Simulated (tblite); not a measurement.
Compound: C6H8Ge.
Numbering: `[CH:1]#[C:2][Ge@H:3]([CH3:4])[C:5]#[C:6][CH3:7]` (hydrogens: H8 on C1; H9 on Ge3; H10, H11, H12 on C4; H13, H14, H15 on C7)

All values are computed: GFN2-xTB (tblite) harmonic vibrations without scaling, gas phase. Against measured fundamentals such values can be off by several per cent, at times by over 20. Modes of hydrogen on germanium can be 10 to 20 % off.

Harmonic wavenumbers (cm⁻¹): 37.8, 53.6, 81.3, 106.6, 119.7, 169.9, 208.0, 261.7, 277.7, 317.2, 328.8, 409.7, 505.3, 588.0, 615.9, 656.1, 672.8, 689.2, 782.8, 809.9, 1016.8, 1018.0, 1065.2, 1326.5, 1382.9, 1450.9, 1451.4, 1458.5, 1460.8, 1933.8, 2186.7, 2307.9, 3001.3, 3003.0, 3009.0, 3012.7, 3017.2, 3017.8, 3341.7.

A = 2732, B = 1023, C = 815.5 MHz; mass 153.984 u (most abundant isotopes); point group C1, symmetry number 1.

**Question.** Zero-point energy?

**Answer.** ½Σν̃ = 23577 cm⁻¹ = 67.41 kcal/mol.

**Question.** Entropy at 298.15 K, 1 bar (ideal gas, RRHO, classical rotation)?

**Answer.** Translation 41.03, rotation 29.34, vibration 34.89: S = 105.3 cal/(mol K).

**Question.** And Cp and H(298.15 K) − H(0)?

**Answer.** Cp = 38.53 cal/(mol K), of which vibrations give 30.58 (their classical limit is 39 R = 77.5); H(298.15 K) − H(0) = 7.55 kcal/mol without the zero-point energy, 5.18 from vibrations.

**Question.** Blend soft modes into free rotors: weight 1/[1 + (100 cm⁻¹/ν̃)⁴] for the oscillator and the rest for a rotor with moment μB/(μ + B), μ = h/(8π²ν), B = 10⁻⁴⁴ kg m². What vibrational entropy results?

**Answer.** 31.34 cal/(mol K) in place of 34.89, which changes −T·S at 298.15 K by +1.06 kcal/mol.

**Question.** How do the functions run with temperature in this model?

**Answer.** 
| T (K) | S (cal/(mol K)) | Cp (cal/(mol K)) | H − H(0) (kcal/mol) | G − H(0) (kcal/mol) | ln q(vib) |
| --- | --- | --- | --- | --- | --- |
| 150 | 83.1 | 26.6 | 2.68 | -9.79 | 4.20 |
| 250 | 98.8 | 35.1 | 5.77 | -18.92 | 7.38 |
| 400 | 117.5 | 44.8 | 11.80 | -35.19 | 11.69 |
| 600 | 137.5 | 54.1 | 21.75 | -60.77 | 16.76 |
| 900 | 161.4 | 63.6 | 39.52 | -105.75 | 23.30 |

q(vib) and H(0) count from the zero-point level.

Hindered rotation and anharmonicity are outside this model. The structure is chiral; the term R ln 2 for an equal mix with its mirror image is left out.

On one thread of an Arm Neoverse N1, shared host, this took 0.73 s. This covers the Hessian and the dipole derivatives.
